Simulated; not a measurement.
Reactions of AlH7OSi2 (`[AlH2][O][SiH2][SiH3]`).

Computed with an electronic-structure code on PBE0-D4/def2-TZVP structures; ΔE is electronic, products minus reactants. CCSD(T)/CBS is the MP2 limit (def2-TZVPP, def2-QZVPP) plus CCSD(T) − MP2 in def2-TZVPP, frozen cores. This one scheme is used for every species. Double bonds are as drawn, so ΔE can hold a change between cis and trans. For Br outer-core shells are correlated without core-valence functions, which leaves a few kJ/mol of doubt a bond. Scalar relativity is left out up to krypton. One conformer a species, not always the lowest.

Q: Order these by ΔE at CCSD(T)/CBS, lowest first. (Estimate.)
A. `[AlH2][O][SiH2][SiH3]` + `BC[SiH2]S` → `[AlH2][O][SiH2]S` + `BC[SiH2][SiH3]`
B. `[AlH2][O][SiH2][SiH3]` → `[AlH2][O][SiH3]` + `[SiH2]`
C. `[AlH2][O][SiH2][SiH3]` + `CC(C)F` → `C[C](C)(F)[AlH2]` + `O[SiH2][SiH3]`
D. `[AlH2][O][SiH2][SiH3]` + `C=C/C=C\O` → `O/C=C/[SiH2][SiH3]` + `C=C[O][AlH2]`
E. `[AlH2][O][SiH2][SiH3]` + `O/C=N/[SiH3]` → `[AlH2][O]/C=N\[SiH3]` + `O[SiH2][SiH3]`
F. `[AlH2][O][SiH2][SiH3]` → `[AlH2][SiH2]O[SiH3]`
G. `[AlH2][O][SiH2][SiH3]` + `BS[SiH2]C` → `BS[SiH2][SiH2][SiH3]` + `C[O][AlH2]`
H. `[AlH2][O][SiH2][SiH3]` + HBr → `[AlH2][O][SiH2]Br` + SiH₄

A: H (-116.5 kJ/mol), A (-18.3 kJ/mol), E (+46.1 kJ/mol), F (+65.7 kJ/mol), D (+150.9 kJ/mol), G (+194.7 kJ/mol), C (+206.0 kJ/mol), B (+230.2 kJ/mol).

Largest T1 diagnostic: 0.015, for `BS[SiH2][SiH2][SiH3]`.

Wall times of runs on species here (2 to 14 atoms): PBE0-D4/def2-TZVPP single point (21 runs), 0.25 to 6 s each; PBE0-D4/def2-TZVP vibrational analysis (16 runs), 0.9 s to 5.1 min each. They ran on 2 to 4 threads of various AMD EPYC, Arm Neoverse and Intel Xeon processors (where recorded). Some hosts were shared with other jobs. The program was a development build.
